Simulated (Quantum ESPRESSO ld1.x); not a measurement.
The protactinium ion Pa64+, 27 electrons, occupied as [Ar] 3d9. Method: scalar-relativistic Kohn-Sham, LDA (Slater exchange, VWN5 correlation), spin-polarised, spherical densities, point nucleus; open shells are filled with parallel spins first; computed with ld1.x of Quantum ESPRESSO 7.5. Some entries of the table are withheld. Estimate them.

orbital,occ.,eigenvalue (hartree),<r> (bohr),<r^2> (bohr^2)
1s up,1,-4306.70,0.01386,0.0002696
1s down,1,-4306.69,0.01386,0.0002696
2s up,1,-924.671,0.05809,0.004013
2s down,1,-924.479,0.05808,0.004012
2p up,3,-796.408,0.05393,0.003562
2p down,3,-796.240,0.05392,0.003561
3s up,1,-336.190,0.1467,(1)
3s down,1,-335.964,0.1467,(2)
3p up,3,-299.949,0.1494,0.02584
3p down,3,-299.729,0.1494,0.02585
3d up,5,-270.195,0.1346,(3)
3d down,4,-269.928,0.1347,(4)

Answer. 
(1) 3s up <r^2> (bohr^2): 0.02461
(2) 3s down <r^2> (bohr^2): 0.02462
(3) 3d up <r^2> (bohr^2): 0.02102
(4) 3d down <r^2> (bohr^2): 0.02104

The calculation behind this took 0.62 s of wall time on one thread (processor not recorded).
